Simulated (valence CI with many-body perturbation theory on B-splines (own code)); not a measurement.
## E1 transitions of Mt²⁷⁺

Method: relativistic CI+MBPT: four valence electrons over a frozen Dirac-Fock core [Xe] 4f14 5d10, a basis of 8 s, 8 p, 9 d, 9 f, 6 g, 3 h, 2 i functions for each j, with the one-electron correlation potential Σ1, the two-electron term Σ2, the three-electron term Σ3, Breit, model QED; selected CI, second order for the rest, scaled by the run's own slope (own B-spline code, finite nucleus).

No measured spectrum was set against this ion. As an estimate, large intervals hold to a few tenths of a per cent, small ones and those within an open d or f shell to about a per cent. Core correlation moves these levels by up to 19000 cm⁻¹, and in measured spectra 5 to 20 % of such shifts remained as error; rates that hang on mixing are uncertain with them. The start configuration was taken from a lighter ion of the sequence.

Lines 1 to 50 of 197 in falling wavelength, among levels below 124780 cm⁻¹, chosen from the strongest by gf and those to the six lowest levels. Wavelengths and rates use the calculated energies. Electric multipoles are in the length gauge, E1 and E2 with the static RPA response of the core. Weak lines are less certain than strong ones. Lines between different terms over intervals too small for the method are left out, as are lines whose strength nearly cancels. Where a level lies close to another of its J and parity, the split of strength between their lines is uncertain. The highest levels of a list are the least certain.

Levels are named by their leading jj configuration (3d3/2^4 stands for four electrons in 3d with j = 3/2), which in mixed levels can hold well under half, so a name can repeat and another be missing. Letters in brackets count levels of one name in rising energy.

```csv
λ vac (nm),Upper,Lower,A (s⁻¹),log gf,Branch %
2282,(5f5/2 5f7/2 6s^2) J=4,(5f5/2^2 5f7/2 6s) J=3 [c],1.10e+01,-5.11,0.0
2183,(5f5/2^3 6s) J=2 [a],(5f5/2^4) J=2,3.99e+01,-4.85,93.5
2160,(5f5/2^2 6s^2) J=2,(5f5/2^3 6s) J=3,1.35e+01,-5.32,0.5
1306,(5f5/2^3 5f7/2) J=4 [b],(5f5/2^2 5f7/2 6s) J=3 [c],3.36e+01,-5.11,0.1
1291,(5f5/2^3 5f7/2) J=5 [c],(5f5/2^2 5f7/2 6s) J=4 [d],3.46e+01,-5.02,0.2
1193,(5f5/2^2 5f7/2 6s) J=5 [d],(5f5/2^3 5f7/2) J=4 [b],1.18e+02,-4.56,0.9
1141,(5f5/2^4) J=4,(5f5/2^3 6s) J=4,1.91e+01,-5.47,100.0
985.4,(5f5/2^2 5f7/2 6s) J=3 [b],(5f5/2^3 5f7/2) J=3 [b],1.64e+02,-4.78,0.5
919.4,(5f5/2^2 5f7/2 6s) J=2 [b],(5f5/2^3 5f7/2) J=3 [a],1.33e+02,-5.07,0.7
905.7,(5f5/2^2 5f7/2 6s) J=4 [c],(5f5/2^3 5f7/2) J=3 [b],4.90e+01,-5.27,0.3
896.8,(5f5/2^2 5f7/2^2) J=5,(5f5/2^2 5f7/2 6s) J=4 [d],4.89e+01,-5.19,0.3
858.1,(5f5/2^2 5f7/2 6s) J=5 [d],(5f5/2 5f7/2 6s^2) J=4,4.95e+01,-5.22,0.4
845.6,(5f5/2^3 5f7/2) J=6 [b],(5f5/2^2 5f7/2 6s) J=5 [c],1.97e+02,-4.56,0.7
830.2,(5f5/2^3 5f7/2) J=6 [b],(5f5/2^2 5f7/2 6s) J=6 [c],2.26e+02,-4.52,0.8
830.0,(5f5/2^2 5f7/2 6s) J=8,(5f5/2^3 5f7/2) J=8,1.47e+02,-4.59,46.2
827.7,(5f5/2^3 5f7/2) J=4 [c],(5f5/2^2 5f7/2 6s) J=3 [d],7.51e+01,-5.16,0.2
820.2,(5f5/2^2 5f7/2 6s) J=6 [c],(5f5/2^3 5f7/2) J=5 [b],5.15e+02,-4.17,16.5
805.7,(5f5/2^2 5f7/2 6s) J=5 [c],(5f5/2^3 5f7/2) J=5 [b],2.99e+02,-4.50,1.4
787.8,(5f5/2 5f7/2 6s^2) J=2,(5f5/2^2 5f7/2 6s) J=3 [d],1.09e+02,-5.29,0.2
758.6,(5f5/2^3 5f7/2) J=5 [c],(5f5/2^2 5f7/2 6s) J=5 [d],1.08e+02,-4.99,0.5
742.7,(5f5/2 5f7/2 6s^2) J=3,(5f5/2^2 5f7/2 6s) J=4 [c],2.18e+02,-4.90,1.7
740.1,(5f5/2 5f7/2 6s^2) J=4,(5f5/2^2 5f7/2 6s) J=4 [b],2.00e+02,-4.83,0.5
723.8,(5f5/2^2 5f7/2 6s) J=4 [d],(5f5/2^3 5f7/2) J=4 [b],7.44e+02,-4.28,2.0
717.3,(5f5/2^2 5f7/2 6s) J=4 [c],(5f5/2^3 5f7/2) J=3 [a],1.78e+02,-4.91,1.2
689.4,(5f5/2^2 5f7/2 6s) J=5 [d],(5f5/2 5f7/2 6s^2) J=5,1.37e+02,-4.97,1.1
684.9,(5f5/2^3 6s) J=2 [b],(5f5/2^4) J=2,7.62e+01,-5.57,97.3
673.8,(5f5/2^2 5f7/2 6s) J=2 [c],(5f5/2^3 5f7/2) J=2 [b],1.79e+02,-5.22,3.2
656.9,(5f5/2^2 5f7/2 6s) J=8,(5f5/2^3 5f7/2) J=7,1.18e+02,-4.89,37.1
638.4,(5f5/2^3 5f7/2) J=4 [c],(5f5/2^2 5f7/2 6s) J=5 [c],1.10e+02,-5.22,0.3
634.1,(5f5/2^2 5f7/2^2) J=2,(5f5/2^2 5f7/2 6s) J=2 [d],4.01e+02,-4.92,1.5
609.3,(5f5/2^2 5f7/2^2) J=2,(5f5/2^2 5f7/2 6s) J=1 [c],2.50e+02,-5.16,0.9
595.7,(5f5/2^3 5f7/2) J=4 [b],(5f5/2^2 5f7/2 6s) J=4 [b],1.27e+02,-5.22,0.4
569.1,(5f5/2^2 5f7/2 6s) J=3 [a],(5f5/2^2 6s^2) J=2,1.69e+02,-5.24,1.9
563.3,(5f5/2 5f7/2 6s^2) J=2,(5f5/2^2 5f7/2 6s) J=1 [b],2.13e+02,-5.30,0.3
535.6,(5f5/2^2 5f7/2 6s) J=4 [b],(5f5/2^3 5f7/2) J=4 [a],5.62e+02,-4.66,1.5
528.7,(5f5/2^3 5f7/2) J=5 [b],(5f5/2^2 5f7/2 6s) J=4 [a],3.43e+02,-4.80,3.3
523.9,(5f5/2^2 5f7/2^2) J=4,(5f5/2^2 5f7/2 6s) J=3 [d],1.98e+02,-5.14,0.7
520.8,(5f5/2^2 5f7/2 6s) J=7 [b],(5f5/2^3 5f7/2) J=8,6.84e+02,-4.38,61.0
517.4,(5f5/2^2 5f7/2 6s) J=3 [c],(5f5/2^3 5f7/2) J=3 [a],2.40e+02,-5.17,0.8
507.4,(5f5/2 5f7/2 6s^2) J=2,(5f5/2^2 5f7/2 6s) J=2 [c],2.85e+02,-5.26,0.4
501.5,(5f5/2^2 5f7/2 6s) J=4 [d],(5f5/2 5f7/2 6s^2) J=5,3.34e+02,-4.95,0.9
501.0,(5f5/2^2 5f7/2 6s) J=2 [c],(5f5/2^3 5f7/2) J=3 [b],1.73e+03,-4.49,30.9
489.8,(5f5/2 5f7/2 6s^2) J=5,(5f5/2^2 5f7/2 6s) J=5 [b],1.96e+02,-5.11,1.1
483.6,(5f5/2^3 5f7/2) J=3 [c],(5f5/2^2 5f7/2 6s) J=3 [d],2.58e+02,-5.20,0.6
465.6,(5f5/2^2 5f7/2 6s) J=5 [d],(5f5/2^3 5f7/2) J=5 [b],5.63e+02,-4.70,4.4
464.6,(5f5/2^2 5f7/2 6s) J=3 [b],(5f5/2^3 5f7/2) J=4 [a],7.50e+02,-4.77,2.2
464.2,(5f5/2^3 6s) J=3,(5f5/2^4) J=2,6.84e+02,-4.81,95.1
463.2,(5f5/2^2 6s^2) J=2,(5f5/2^3 6s) J=2 [a],1.02e+03,-4.78,35.5
463.2,(5f5/2^2 5f7/2 6s) J=2 [c],(5f5/2^3 5f7/2) J=2 [a],5.71e+02,-5.04,10.2
446.9,(5f5/2^2 5f7/2 6s) J=7 [b],(5f5/2^3 5f7/2) J=7,3.00e+02,-4.87,26.7
```

(1) How does gf follow from A for the line at 634.1 nm?

## Answers

(1) gf = 1.4992 × (2J+1)_upper × A / σ², with σ = 15771 cm⁻¹ and 2J+1 = 5: gf = 1.21e-05.

Timing: the calculation behind this took 7 min (wall time) on one thread of Intel Xeon at 2.3 GHz. The host was shared with other jobs, which can slow a run.
